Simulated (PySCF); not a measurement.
# Correlation energy of Po⁷⁹⁺ (polonium, charge +79)

[He] 2s2 2p1, 2P determinant. Calculation: PySCF 2.14, in an uncontracted even-tempered set (17 s from 62 bohr⁻², ratio 2.2; 10 p from 80 bohr⁻², ratio 2.2; 5 d from 290 bohr⁻², ratio 2.4; 5 f from 440 bohr⁻², ratio 2.4; 4 g from 660 bohr⁻², ratio 2.4); the non-relativistic Hamiltonian (point nucleus). Frozen: nothing; 5 electrons correlated; the 11 highest virtual orbitals of each spin left out.

MP2 pair energies summed by pair of shells (mhartree):

```
 pair   energy  share (%)
2s-2s  -320.84       75.8
1s-1s   -40.14        9.5
2s-2p   -37.43        8.8
1s-2s   -14.66        3.5
1s-2p   -10.04        2.4
```

Total MP2 correlation energy: -423.11 mhartree.

At this charge a non-relativistic calculation is a model, useful for the Z dependence of the correlation energy.
